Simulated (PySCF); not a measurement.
CH5BF2O, neutral, multiplicity 1. Atoms are numbered in the order given.

```xyz
10

B      0.6537    -0.5143     0.4805
H      1.8062    -0.8383     0.2774
F      0.4400     0.4648     1.4060
F     -0.3047    -1.4724     0.4529
C     -0.9866     0.9343    -1.1183
O      0.3195     0.3367    -1.0172
H     -1.1210     1.7088    -0.3494
H     -1.7001     0.1207    -0.9466
H     -1.1223     1.3481    -2.1273
H      1.0142     1.0013    -1.1396
```

Geometry optimised at B3LYP-D3(BJ)/def2-SVP.

Computed with PBE/pcSseg-1 in PySCF.

GIAO shieldings, no solvent; atoms listed in one row are averaged. δ = σ(ref) − σ: ¹¹B against BF3 (σ = 83.9 ppm); ¹H against TMS (σ = 31.49 ppm); ¹⁹F against CFCl3 (σ = 133.6 ppm); ¹³C against TMS (σ = 182.0 ppm); ¹⁷O against H2O (σ = 334.3 ppm), references at their B3LYP-D3(BJ)/def2-TZVP geometries, non-relativistic.

| nucleus | atoms | count | δ (ppm) |
|---|---|---|---|
| ¹¹B | B1 | 1 | -5.6 |
| ¹H | H7, H8, H9 | 3 | 4.05 |
| ¹H | H2 | 1 | 3.94 |
| ¹H | H10 | 1 | 1.73 |
| ¹⁹F | F3 | 1 | -171.0 |
| ¹⁹F | F4 | 1 | -177.9 |
| ¹³C | C5 | 1 | 52.3 |
| ¹⁷O | O6 | 1 | 70.9 |
